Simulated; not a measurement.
Compare A (`FB1SC1[SiH3]`) with its isomer B (`FB1[SiH2]CS1`).

Gas-phase electronic energies from the program, PBE0-D4/def2-TZVP geometries. CBS: MP2 limit from def2 TZ/QZ plus the TZ coupled-cluster correction, frozen cores. Functionals use def2-TZVPP. B3LYP here is the variant with VWN-RPA as its local correlation; programs differ in this. Close contacts that the SMILES don't draw, and that count in the energies: S···Si 2.77 Å in `FB1[SiH2]CS1`.

A:

```xyz
9

F     2.2500   -1.6829   -0.0677
B     1.4054   -0.8566    0.4868
S     0.5803   -0.4949    1.9827
C     0.5431    0.3776    0.2713
Si   -1.1226    0.3368   -0.5719
H     1.0337    1.3508    0.3016
H    -1.5897   -1.0706   -0.6397
H    -0.9901    0.8902   -1.9469
H    -2.1101    1.1496    0.1838
```

B:

```xyz
9

F    -2.6075   -1.1586   -0.1613
B    -1.4596   -0.5275   -0.0358
Si    0.5041   -0.7512   -0.4018
C     0.5617    0.9953    0.3633
S    -1.2441    1.1176    0.6708
H     0.9859   -0.7927   -1.8108
H     1.2769   -1.7578    0.3788
H     0.8779    1.7939   -0.3075
H     1.1048    1.0809    1.3043
```

Question: Which isomer does CCSD(T)/CBS put lower? Give the gap. (Estimate.)

Answer: the program gave: B, by 9.9 kcal/mol.

Question: Give E(B) − E(A) in kcal/mol with CCSD(T)/def2-TZVPP, MP2/def2-TZVPP, ωB97M-V, PBE-D4, B3LYP, r2SCAN-D4, HF/def2-TZVPP. (Best estimate.)

Answer: The calculation gave: CCSD(T)/def2-TZVPP -9.3, MP2/def2-TZVPP -7.8, ωB97M-V -9.4, PBE-D4 -11.0, B3LYP -8.5, r2SCAN-D4 -9.1, HF/def2-TZVPP -7.8. None reverses the order clearly.

Largest T1 diagnostic: 0.015.

Wall-clock times of runs on species here (9 atoms): PBE-D4/def2-TZVPP single point (2 runs), 1.9 to 2 s each; PBE0-D4/def2-TZVPP single point (2 runs), 2.3 to 2.5 s each; r2SCAN-D4/def2-TZVPP single point (2 runs), 3.9 to 4.4 s each; wB97M-V/def2-TZVPP single point (2 runs), 8 to 9 s each; PBE0-D4/def2-TZVP relaxation (2 runs), 17 to 23 s each; CCSD(T)/def2-TZVPP single point (2 runs), 74 to 81 s each. They ran on 4 threads of Arm Neoverse V2. The hosts were shared with other jobs. The program was a development build.
